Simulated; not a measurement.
C3H8BNSi can be A, `BC1(C)[SiH2]C1=N`, or B, `BC(C)([SiH3])C#N`.

Isolated molecules relaxed with PBE0-D4/def2-TZVP; ΔE leaves out vibrations. CCSD(T)/CBS adds triple-zeta CCSD(T) − MP2 to the extrapolated MP2 energy (def2 sets, frozen cores). Functionals use def2-TZVPP. B3LYP here is the variant with VWN-RPA as its local correlation; programs differ in this. One conformer a species, not always the lowest.

Question: Which is lower in electronic energy at CCSD(T)/CBS, and by how much? (Estimate.)

Answer: The calculation gave: B, by 122.6 kJ/mol.

Question: Give E(B) − E(A) in kJ/mol with MP2/def2-TZVPP, B3LYP, r2SCAN-D4, CCSD/def2-TZVPP, PBE0-D4, B3LYP-D4, HF/def2-TZVPP. (Best estimate.)

Answer: the program gave: MP2/def2-TZVPP -133.6, B3LYP -116.6, r2SCAN-D4 -93.6, CCSD/def2-TZVPP -140.4, PBE0-D4 -88.8, B3LYP-D4 -116.3, HF/def2-TZVPP -190.0. None reverses the order clearly.

Largest T1 diagnostic: 0.013.

In def2-TZVPP, CCSD(T) changes the Hartree–Fock value by +60.4 kJ/mol (the triples alone add +10.8 kJ/mol) and MP2 changes it by +56.4 kJ/mol. From PBE to PBE0 (25 % exact exchange), in def2-TZVPP and without D4, E(B) − E(A) moves by −14.5 kJ/mol.

Wall-clock times of runs on species here (14 atoms): PBE0-D4/def2-TZVPP single point (2 runs), 3.5 to 3.7 s each; CCSD(T)/def2-TZVPP single point (2 runs), 7.9 to 16 min each. They ran on 4 threads of Arm Neoverse V2 or Intel Xeon Platinum 8375C. The hosts were shared, and the program was a development build.
